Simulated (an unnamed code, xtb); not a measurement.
Final energies of Si(Me)4 (drawn as C[Si](C)(C)C), multiplicity 1 in kcal/mol relative to the start "all coordinates scaled by 0.88", each level at its own relaxed geometry (xtb for GFN2-xTB, else the unnamed code in def2-TZVP; the unnamed code runs restricted). These are local relaxations, not a global search.

The structure taken as zero, at B3LYP (VWN5)/def2-TZVP:

```xyz
17

C     -0.3924    -1.1972    -1.4023
Si     0.0000     0.0000     0.0000
C      0.0009     1.7649    -0.6623
C     -1.3055    -0.1639     1.3500
C      1.6970    -0.4039     0.7146
H     -1.3729    -0.9898    -1.8392
H     -0.4001    -2.2324    -1.0507
H      0.3476    -1.1265    -2.2040
H      0.2257     2.4859     0.1282
H     -0.9715     2.0313    -1.0850
H      0.7491     1.8938    -1.4490
H     -2.3036     0.0660     0.9675
H     -1.3331    -1.1790     1.7552
H     -1.1056     0.5178     2.1811
H      1.7300    -1.4231     1.1089
H      2.4787    -0.3185    -0.0450
H      1.9558     0.2746     1.5320
```
Charge 0, spin multiplicity 1.

```csv
start,ends at B3LYP (VWN5) as,GFN2-xTB,PBE,B3LYP (VWN5)
positions of Si2 and C5 exchanged,CC(C)(C)[SiH3] (C3v),-15.6,34.0,34.4
all coordinates scaled by 0.88,same bonds (Td),0.0,0.0,0.0
```
